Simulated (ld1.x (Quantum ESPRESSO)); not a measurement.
neptunium: variants of one RRKJ potential

Base potential:

```json
{
 "Element": "neptunium (Np)",
 "Generator": "ld1.x (Quantum ESPRESSO) 7.5",
 "Type": "norm-conserving RRKJ (Kleinman–Bylander form)",
 "Functional": "PBEsol",
 "Relativity": "scalar-relativistic",
 "Frozen core": "[Xe] 4f14 5d10",
 "Valence charge": "15",
 "Reference configuration": "5f4 6s2 6p6 6d1 7s0 7p0 (charge +2)",
 "Partial waves": "6p (bound): rc 2.35 bohr; 6d (bound): rc 3.00 bohr; 5f (bound): rc 1.50 bohr; 6s (bound): rc 2.45 bohr",
 "Local potential": "the s channel",
 "Core correction": "a·sin(br)/r model core inside 0.95 bohr",
 "rho0": "0.001"
}
```

All-electron outer shells of the reference configuration (PBEsol, scalar-relativistic, ld1.x):

| shell | level (eV) | outermost node (bohr) | outermost maximum (bohr) |
| --- | --- | --- | --- |
| 5p | -230.56 | 0.40 | 0.69 |
| 5d | -117.89 | 0.42 | 0.78 |
| 6s | -63.34 | 0.76 | 1.32 |
| 6p | -37.29 | 0.87 | 1.58 |
| 5f | -17.53 | 0.43 | 1.02 |
| 7s | -15.08 | 1.69 | 3.13 |
| 6d | -14.29 | 1.04 | 2.24 |
| 7p | -10.07 | 2.10 | 4.02 |

Cutoffs, loose and tight: the cutoffs (Ry, on a coarse ladder) from which the occupation-weighted sum of valence levels, in a spherical-Bessel basis at the reference potential, stays within 10 and 1 mRy of its value at 400 Ry. They do not see the model core or the augmentation charge, which bear on the density cutoff. Test errors are all-electron minus pseudo excitation energies from the reference, over the configurations 5f4 6s2 6p6 6d1 7s2 7p0; 5f4 6s2 6p6 6d1 7s1 7p0; 5f4 6s2 6p6 6d0 7s0 7p0; 5f4 6s2 6p6 6d1 7s0 7p1; 5f3 6s2 6p6 6d2 7s1 7p0; 5f5 6s2 6p6 6d0 7s1 7p0; 5f4 6s1 6p6 6d1 7s2 7p0. A dash means not determined; rows that change the core or the reference have their own tests. The largest error is taken over the tests solved by every variant that gives reliable tests at all: 5f3 6s2 6p6 6d2 7s1 7p0; 5f4 6s1 6p6 6d1 7s2 7p0; 5f4 6s2 6p6 6d0 7s0 7p0; 5f4 6s2 6p6 6d1 7s0 7p1; 5f4 6s2 6p6 6d1 7s1 7p0; 5f5 6s2 6p6 6d0 7s1 7p0.

| change | outcome | cutoff, loose | cutoff, tight | bound ghosts | largest test error (meV) |
| --- | --- | --- | --- | --- | --- |
| base | generated | 90 Ry | 100 Ry | none | +6783 |
| core correction none | generated | 90 Ry | 100 Ry | none | +6855 |
| core correction a·sin(br)/r model core inside 0.66 bohr | generated | 90 Ry | 100 Ry | none | +6782 |
| core correction a·sin(br)/r model core inside 0.78 bohr | generated | 90 Ry | 100 Ry | none | +6782 |
| core correction a·sin(br)/r model core inside 0.92 bohr | generated | 90 Ry | 100 Ry | none | +6783 |
| core correction a·sin(br)/r model core inside 1.08 bohr | generated | 90 Ry | 100 Ry | none | +6784 |
| core correction a·sin(br)/r model core inside 1.28 bohr | generated | 90 Ry | 100 Ry | none | +6787 |
| core correction a·sin(br)/r model core inside 1.42 bohr | generated | 90 Ry | 100 Ry | none | +6790 |
| core correction a·sin(br)/r model core inside 1.66 bohr | generated | 90 Ry | 100 Ry | none | +6809 |
| core correction a·sin(br)/r model core inside 1.82 bohr | generated | 90 Ry | 100 Ry | none | +6827 |

Run times: 10 timed runs behind this took 2.6 to 7.3 s of wall time each (median 2.7 s), on one thread (processor not recorded).
